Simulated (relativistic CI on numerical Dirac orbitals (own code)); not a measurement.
**Cm²⁴⁺: computed level list**

Computed by Dirac-Coulomb-Breit CI, separate exchange-only KLI orbitals for each configuration, a model potential for QED, unscaled Slater integrals (own radial code, finite nucleus).

Configuration list (outside the closed core [Kr] 4d10 4f14): 5s2 5p6 5d4, 5s2 5p6 5d3 5f, 5s2 5p5 5d5, 5s2 5p6 5d3 6s, 5s2 5p6 5d3 5g, 5s 5p6 5d5, 5s2 5p6 5d3 6p, 5s2 5p6 5d2 5f 6s, 5s 5p6 5d4 5f, 5s2 5p6 5d2 6s 6p, 5s2 5p6 5d3 6d, 5s2 5p6 5d2 6s2, 5s2 5p6 5d 5f 6s2, 5s2 5p6 5d 5g 6s2, 5s2 5p6 5d 6s2 6p, 5p6 5d6, 5p5 5d7. Double excitations out of closed p, d and f shells are left out; levels of such configurations are missing from the list, as are those of other unlisted configurations, and high levels can miss mixing partners.

The lowest level is 5s2 5p6 5d4 3P_0, with 59 % of that term; Hund's rules for 5s2 5p6 5d4 give 5D with J = 0, of which the calculation keeps J, while another term leads.

| No. | Configuration | Term | J | E (cm⁻¹) | % | Landé g |
| --- | --- | --- | --- | --- | --- | --- |
| 1 | 5s2 5p6 5d4 | 3P | 0 | 0 | 59 |  |
| 2 | 5s2 5p6 5d4 | 5D | 1 | 93362 | 60 | 1.499 |
| 3 | 5s2 5p6 5d4 | 3F | 4 | 120552 | 29 | 1.077 |
| 4 | 5s2 5p6 5d4 | 5D | 2 | 122574 | 40 | 1.235 |
| 5 | 5s2 5p6 5d4 | 3F | 3 | 130029 | 29 | 1.143 |
| 6 | 5s2 5p6 5d4 | 5D | 0 | 205516 | 65 |  |
| 7 | 5s2 5p6 5d4 | 5D | 2 | 208311 | 47 | 1.246 |
| 8 | 5s2 5p6 5d4 | 3H | 4 | 213128 | 40 | 1.154 |
| 9 | 5s2 5p6 5d4 | 5D | 3 | 215505 | 48 | 1.167 |
| 10 | 5s2 5p6 5d4 | 3H | 5 | 226185 | 67 | 1.086 |
| 11 | 5s2 5p6 5d4 | 3P | 1 | 232336 | 43 | 1.101 |
| 12 | 5s2 5p6 5d4 | 1I | 6 | 233975 | 52 | 1.078 |
| 13 | 5s2 5p6 5d4 | 3F | 3 | 241062 | 44 | 1.085 |
| 14 | 5s2 5p6 5d4 | 3G | 4 | 242982 | 56 | 1.035 |
| 15 | 5s2 5p6 5d4 | 3F | 2 | 244800 | 32 | 1.088 |
| 16 | 5s2 5p6 5d4 | 3F | 2 | 270611 | 49 | 0.992 |
| 17 | 5s2 5p6 5d4 | 3F | 4 | 279839 | 65 | 1.200 |
| 18 | 5s2 5p6 5d4 | 1D | 2 | 303193 | 38 | 1.146 |
| 19 | 5s2 5p6 5d4 | 5D | 4 | 327422 | 34 | 1.156 |
| 20 | 5s2 5p6 5d4 | 3F | 3 | 328809 | 44 | 1.190 |
| 21 | 5s2 5p6 5d4 | 3P | 0 | 331155 | 61 |  |
| 22 | 5s2 5p6 5d4 | 3D | 1 | 338566 | 53 | 0.970 |
| 23 | 5s2 5p6 5d4 | 3G | 5 | 342477 | 67 | 1.144 |
| 24 | 5s2 5p6 5d4 | 3H | 6 | 345444 | 52 | 1.084 |
| 25 | 5s2 5p6 5d4 | 3F | 2 | 357681 | 47 | 1.064 |
| 26 | 5s2 5p6 5d4 | 3D | 3 | 362202 | 36 | 1.091 |
| 27 | 5s2 5p6 5d4 | 1S | 0 | 379215 | 78 |  |
| 28 | 5s2 5p6 5d4 | 3P | 1 | 390035 | 90 | 1.423 |
| 29 | 5s2 5p6 5d4 | 3F | 3 | 390804 | 65 | 1.062 |
| 30 | 5s2 5p6 5d4 | 1G | 4 | 394603 | 68 | 1.050 |
| 31 | 5s2 5p6 5d4 | 1D | 2 | 400795 | 63 | 1.121 |
| 32 | 5s2 5p6 5d4 | 3F | 4 | 459758 | 47 | 1.165 |
| 33 | 5s2 5p6 5d4 | 1D | 2 | 480172 | 37 | 1.091 |
| 34 | 5s2 5p6 5d4 | 3P | 0 | 532489 | 49 |  |
| 35 | 5p5 5d5(4P) | 5D° | 4 | 986415 | 34 | 1.408 |
| 36 | 5p5 5d5(4P) | 3P° | 2 | 1005085 | 24 | 1.303 |
| 37 | 5p5 5d5(2D) | 3D° | 3 | 1027631 | 27 | 1.369 |
| 38 | 5p5 5d5(2F) | 3D° | 1 | 1057005 | 32 | 0.743 |
| 39 | 5p5 5d5(6S) | 7P° | 4 | 1072508 | 41 | 1.384 |
| 40 | 5s2 5p5 5d5 | 5P° | 3 | 1091033 | 21 | 1.342 |
| 41 | 5p5 5d5(4D) | 5F° | 5 | 1095022 | 36 | 1.274 |
| 42 | 5p5 5d5(4D) | 5P° | 2 | 1098121 | 20 | 1.180 |
| 43 | 5p5 5d5(4G) | 5G° | 6 | 1098982 | 40 | 1.214 |
| 44 | 5p5 5d5(4D) | 5P° | 1 | 1101371 | 43 | 1.731 |
| 45 | 5p5 5d5(4D) | 5D° | 3 | 1104054 | 30 | 1.297 |
| 46 | 5p5 5d5(2F) | 3F° | 4 | 1108244 | 40 | 1.159 |
| 47 | 5p5 5d5(2S) | 3P° | 2 | 1113697 | 25 | 1.397 |
| 48 | 5p5 5d5(4G) | 5H° | 7 | 1115730 | 43 | 1.181 |
| 49 | 5p5 5d5(2D) | 3F° | 4 | 1121091 | 22 | 1.172 |
| 50 | 5p5 5d5(2F) | 3G° | 5 | 1128454 | 31 | 1.112 |
| 51 | 5p5 5d5(2F) | 3F° | 3 | 1128766 | 32 | 1.204 |
| 52 | 5p5 5d5(2F) | 3F° | 4 | 1139298 | 25 | 1.187 |
| 53 | 5p5 5d5(2G) | 3G° | 5 | 1139818 | 31 | 1.161 |
| 54 | 5p5 5d5(4G) | 3H° | 6 | 1140784 | 44 | 1.159 |
| 55 | 5s2 5p5 5d5 | 3D° | 2 | 1144140 | 23 | 1.255 |
| 56 | 5p5 5d5(2F) | 3D° | 1 | 1147198 | 40 | 0.828 |
| 57 | 5p5 5d5(4F) | 5D° | 0 | 1151450 | 48 |  |
| 58 | 5p5 5d5(2G) | 3F° | 2 | 1151976 | 29 | 1.023 |
| 59 | 5p5 5d5(4G) | 5F° | 3 | 1162191 | 23 | 1.098 |
| 60 | 5p5 5d5(2D) | 3D° | 2 | 1163046 | 23 | 1.091 |
| 61 | 5p5 5d5(4F) | 5F° | 1 | 1163338 | 23 | 1.004 |
| 62 | 5d3(2D) 5f | 3H° | 4 | 1167460 | 20 | 0.972 |
| 63 | 5p5 5d5(6S) | 7P° | 4 | 1178891 | 20 | 1.268 |
| 64 | 5s2 5p5 5d5 | 3G° | 3 | 1179580 | 13 | 1.154 |
| 65 | 5p5 5d5(2F) | 3G° | 5 | 1180311 | 28 | 1.117 |
| 66 | 5p5 5d5(2D) | 3D° | 2 | 1182274 | 20 | 1.201 |
| 67 | 5p5 5d5(2D) | 3F° | 4 | 1187927 | 31 | 1.186 |
| 68 | 5p5 5d5(2D) | 3D° | 1 | 1193028 | 30 | 1.083 |
| 69 | 5p5 5d5(4D) | 5F° | 5 | 1195425 | 36 | 1.245 |
| 70 | 5p5 5d5(2D) | 3P° | 0 | 1196951 | 68 |  |

Energies count from the lowest computed level; ° marks odd parity. Percentages are summed over parent terms; the parents shown are those of the largest component, closed shells are left out there.

The mean weight of the leading LS term, summed over parents, in these 70 levels is 41 %, and that of the leading jj configuration (from the same eigenvectors) 87 %, so jj coupling describes them better and the LS labels are nominal.

At this charge energies of transitions that change n are usually good to better than 1 %, and those within a shell (Δn = 0) to a few per cent. Terms inside the open d or f shell come out 10 to 20 % too wide with unscaled integrals.

LS names give the leading component of a level, which can be under half, so a name can repeat, a term be missing and a line seem to break the LS rules.

Timing: the run behind this needed 3.8 s of wall time on one thread of Arm Neoverse N1. The host was shared, so the time is rough.
